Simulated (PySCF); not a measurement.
**Working out the ionisation energy of Ir⁺**

Ir⁺ [Xe] 4f14 5d7 6s1 (5F) → Ir²⁺ [Xe] 4f14 5d7 (4F). Calculation: PySCF 2.14, in aug-cc-pwCVDZ-PP with ECP60MDF (6s6p5d3f, 70 functions); scalar relativity through the core potential. Frozen: 5s2 5p6. Energies in hartree (1 hartree = 27.21139 eV):

```csv
part,Ir⁺ (lower),Ir²⁺ (upper)
UHF,-103.365464,-102.764732
CCSD correlation,-0.169936,-0.136671
(T),-0.003620,-0.002627
```

Problem. What does Hartree-Fock give?

Solution. (-102.764732) − (-103.365464) = 0.600732 hartree = 16.347 eV.

Problem. What do CCSD and CCSD(T) give?

Solution. The CCSD correlation energies differ by 0.033265 hartree = 0.905 eV and the triples by 0.000993 hartree = 0.027 eV, so CCSD gives 17.252 eV and CCSD(T) 17.279 eV.

Reference: 17 ± 0.3 eV (semi-empirical (NIST evaluation); NIST Atomic Spectra Database, ionization energies), between the lowest levels; spin-orbit coupling is absent from the calculation.

A double-zeta basis recovers only part of the correlation energy.

What remains against the reference includes basis incompleteness, the frozen core and higher excitations.
